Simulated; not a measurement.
Input file:

```yaml
crystal:
  periodic: [false, false, false]
  atoms:
    - { symbol: Sn, position_ang: [-1.1407, -0.1059, -1.0883] }
    - { symbol: F, position_ang: [0.6267, -1.6051, -1.3165] }
    - { symbol: "N", position_ang: [-0.0079, -0.2654, 0.5679] }
    - { symbol: C, position_ang: [0.7346, 0.7314, 1.2788] }
    - { symbol: H, position_ang: [0.678, -1.108, -0.2166] }
    - { symbol: H, position_ang: [-2.4678, -1.2293, -0.9874] }
    - { symbol: H, position_ang: [-1.2484, 0.6633, -2.7466] }
    - { symbol: H, position_ang: [1.2454, 0.1981, 2.0842] }
    - { symbol: H, position_ang: [0.078, 1.4797, 1.7378] }
    - { symbol: H, position_ang: [1.5021, 1.2412, 0.6866] }
basis:
  gaussian: { orbitals: def2-SVP }
hamiltonian:
  xc: pbe
  dispersion: d4
relax:
  f_tol: 0.15
  max_steps: 25
  restrain:
    - { distance: [4, 1], at: 0.88, k: 30.0 }
    - { distance: [0, 1], at: 3.26, k: 30.0 }
    - { distance: [4, 2], at: 2.32, k: 30.0 }
```

Launched with:

```bash
$ dft run input.yaml --threads 2 --pin off --max-ram 3072MiB --backend cpu --events-out ev --progress --plain --runs-dir out
```

Hardware: 2 threads of Intel(R) Xeon(R) Platinum 8259CL CPU @ 2.50GHz (Skylake/Cascade Lake) (shared host).

Problem. Roughly how long does this run take, and how much memory?

Solution. 40 s, with a peak of 0.17 GiB, for 20 ionic steps.
